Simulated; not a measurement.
Species: Hg III. Configuration: [Kr] 4d10 4f14 5s1 5p6 5d10 6p1 (not the ground configuration).

Calculated with a radial shooting solver on a logarithmic mesh with Libxc functionals: scalar-relativistic Kohn-Sham, LDA (Slater exchange, Perdew-Wang correlation), spin-polarised, spherical densities, finite nucleus; open shells are filled with parallel spins first (spin-orbit coupling, left out, can overturn this in heavy ions); Fermi nuclear charge, rms radius 5.4648 fm.

Energy parts (eV):
total: -533385.08
kinetic: 598202.12
electron-nucleus: -1326506.93
Hartree: 204674.46
exchange-correlation: -9754.73

Orbitals (lengths in bohr, moments of r in powers of bohr; r(max) is where P^2 peaks):
1s up: occ. 1; eigenvalue (eV) -83100.19; <r> 0.01660; r(max) 0.01024; <1/r> 97.45
1s down: occ. 1; eigenvalue (eV) -83099.93; <r> 0.01660; r(max) 0.01024; <1/r> 97.45
2s up: occ. 1; eigenvalue (eV) -14754.98; <r> 0.06998; r(max) 0.05920; <1/r> 22.87
2s down: occ. 1; eigenvalue (eV) -14754.82; <r> 0.06998; r(max) 0.05920; <1/r> 22.87
2p up: occ. 3; eigenvalue (eV) -12737.89; <r> 0.06330; r(max) 0.04907; <1/r> 20.28
2p down: occ. 3; eigenvalue (eV) -12737.74; <r> 0.06330; r(max) 0.04907; <1/r> 20.28
3s up: occ. 1; eigenvalue (eV) -3523.619; <r> 0.1808; r(max) 0.1669; <1/r> 8.476
3s down: occ. 1; eigenvalue (eV) -3523.462; <r> 0.1808; r(max) 0.1669; <1/r> 8.476
3p up: occ. 3; eigenvalue (eV) -2940.534; <r> 0.1822; r(max) 0.1665; <1/r> 7.717
3p down: occ. 3; eigenvalue (eV) -2940.375; <r> 0.1822; r(max) 0.1665; <1/r> 7.717
3d up: occ. 5; eigenvalue (eV) -2324.540; <r> 0.1651; r(max) 0.1355; <1/r> 7.258
3d down: occ. 5; eigenvalue (eV) -2324.384; <r> 0.1651; r(max) 0.1355; <1/r> 7.258
4s up: occ. 1; eigenvalue (eV) -797.0157; <r> 0.3996; r(max) 0.3759; <1/r> 3.642
4s down: occ. 1; eigenvalue (eV) -796.7473; <r> 0.3995; r(max) 0.3759; <1/r> 3.643
4p up: occ. 3; eigenvalue (eV) -605.6798; <r> 0.4257; r(max) 0.3959; <1/r> 3.284
4p down: occ. 3; eigenvalue (eV) -605.3771; <r> 0.4256; r(max) 0.3959; <1/r> 3.285
4d up: occ. 5; eigenvalue (eV) -378.1796; <r> 0.4490; r(max) 0.4028; <1/r> 2.947
4d down: occ. 5; eigenvalue (eV) -377.8171; <r> 0.4488; r(max) 0.4028; <1/r> 2.949
4f up: occ. 7; eigenvalue (eV) -125.7038; <r> 0.4814; r(max) 0.3658; <1/r> 2.538
4f down: occ. 7; eigenvalue (eV) -125.2585; <r> 0.4807; r(max) 0.3657; <1/r> 2.540
5s up: occ. 1; eigenvalue (eV) -146.4900; <r> 0.8944; r(max) 0.8242; <1/r> 1.520
5s down: occ. 0; eigenvalue (eV) -145.4252; <r> 0.8953; r(max) 0.8242; <1/r> 1.519
5p up: occ. 3; eigenvalue (eV) -93.9968; <r> 1.025; r(max) 0.9214; <1/r> 1.301
5p down: occ. 3; eigenvalue (eV) -93.0529; <r> 1.026; r(max) 0.9223; <1/r> 1.298
5d up: occ. 5; eigenvalue (eV) -35.0238; <r> 1.378; r(max) 1.134; <1/r> 0.9513
5d down: occ. 5; eigenvalue (eV) -34.3126; <r> 1.379; r(max) 1.137; <1/r> 0.9486
5f up: occ. 0; eigenvalue (eV) -4.9316; <r> 5.386; r(max) 4.580; <1/r> 0.2233
5f down: occ. 0; eigenvalue (eV) -4.5501; <r> 5.913; r(max) 5.098; <1/r> 0.2031
6s up: occ. 0; eigenvalue (eV) -26.8956; <r> 2.279; r(max) 2.019; <1/r> 0.5584
6s down: occ. 0; eigenvalue (eV) -26.1271; <r> 2.269; r(max) 2.009; <1/r> 0.5624
6p up: occ. 1; eigenvalue (eV) -17.5194; <r> 2.864; r(max) 2.516; <1/r> 0.4377
6p down: occ. 0; eigenvalue (eV) -16.6393; <r> 2.877; r(max) 2.506; <1/r> 0.4375
6d up: occ. 0; eigenvalue (eV) -8.4520; <r> 4.393; r(max) 3.888; <1/r> 0.2859
6d down: occ. 0; eigenvalue (eV) -7.8582; <r> 4.593; r(max) 4.037; <1/r> 0.2719
7p up: occ. 0; eigenvalue (eV) -6.6771; <r> 6.191; r(max) 5.890; <1/r> 0.2089
7p down: occ. 0; eigenvalue (eV) -6.4715; <r> 6.350; r(max) 6.034; <1/r> 0.2032

The highest occupied level is 6p up at -17.519 eV. The configuration is held as typed, so some empty levels lie below it. The density falls to 0.001 e/bohr^3 at r = 3.96 bohr. Spin moment in Bohr magnetons: 2. The electron density at the nucleus is 2.488e+06 e/bohr^3 (large components only).

The calculation behind this took 0.4 s (wall time) on one thread (processor not recorded).
